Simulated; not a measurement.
The numbers below are computed, except where a source is named.
Question: All-electron atom: Lr21+ in [Hg] 5f2. Level of theory: scalar-relativistic Kohn-Sham, r2SCAN, spin-polarised, spherical densities, finite nucleus; open shells are filled with parallel spins first (spin-orbit coupling, left out, can overturn this in heavy ions); meta-GGA in the generalised Kohn-Sham scheme; Fermi nuclear charge, rms radius 5.95 fm (estimated from 0.836 A^(1/3) + 0.57 fm) (a radial shooting solver on a logarithmic mesh with Libxc functionals). Some entries of the table are withheld. Estimate them.

orbital,occ.,eigenvalue (hartree),<r> (bohr)
1s down,1,-5674.411,0.01142
1s up,1,-5674.411,0.01142
2s up,1,-1126.662,0.04789
2s down,1,-1126.662,0.04789
2p up,3,-896.0924,0.04634
2p down,3,-896.0920,0.04634
3s up,1,-308.7152,0.1240
3s down,1,-308.6847,0.1240
3p up,3,-246.1187,0.1311
3p down,3,-246.0856,0.1311
3d up,5,-201.0148,0.1202
3d down,5,-200.9892,0.1201
4s up,1,-97.16121,0.2653
4s down,1,-97.14834,0.2653
4p up,3,-76.71292,0.2906
4p down,3,-76.70538,0.2906
4d up,5,-59.41039,0.2999
4d down,5,-59.39955,0.2999
4f up,7,-42.35323,0.2877
4f down,7,-42.32813,0.2877
5s up,1,-36.07902,0.5279
5s down,1,-35.99832,0.5272
5p up,3,-29.25154,0.5915
5p down,3,-29.14822,0.5909
5d up,5,(1),0.6539
5d down,5,(2),0.6536
6s up,1,-17.38663,0.9617
6s down,1,-17.30662,0.9633
5f up,2,-16.63035,0.7355
5f down,0,-16.50951,0.7356

Answer: 
(1) 5d up eigenvalue (hartree): -22.87189
(2) 5d down eigenvalue (hartree): -22.75724

Run time: the calculation behind this needed 0.27 s of wall time on one thread (processor not recorded).
